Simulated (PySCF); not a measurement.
## Pa⁷⁵⁺: ionisation energy

Pa⁷⁵⁺ [Ne] 3s2 3p4 [3p1/2^2 3p3/2^2, M_J = 2] → Pa⁷⁶⁺ [Ne] 3s2 3p3 [3p1/2^2 3p3/2^1, M_J = 3/2], as a difference of total energies. Calculation: PySCF 2.14, in an uncontracted even-tempered set (17 s from 29 bohr⁻², ratio 2.4; 15 p from 38 bohr⁻², ratio 2.4; 4 d from 130 bohr⁻², ratio 2.6; 4 f from 190 bohr⁻², ratio 2.6); the two-component X2C-1e Hamiltonian. Correlated levels: 1s2 frozen; the 50 highest virtual spinors dropped. "Screened" scales the spin-orbit matrix elements by Boettger's factors to mimic the two-electron term; Breit and QED terms are absent.

```tsv
method	ionisation energy (eV)
GHF (spin-free)	10041.4
GMP2 (spin-free)	10042.9
GHF (screened spin-orbit)	9796.6
GMP2 (screened spin-orbit)	9797.3
```

Breit and QED terms and the two-electron picture change are absent.

The spin-free rows relax to the high-spin LS determinant and lack the spin-orbit shift.

The labels give the starting determinants; with spin-orbit coupling the two ends relaxed to ⟨J²⟩ = 6.00, ⟨L²⟩ = 3.39, ⟨S²⟩ = 1.45 and ⟨J²⟩ = 3.75, ⟨L²⟩ = 2.69, ⟨S²⟩ = 1.51.

For comparison: 9790 ± 100 eV (theoretical estimate listed by NIST; NIST Atomic Spectra Database, ionization energies).
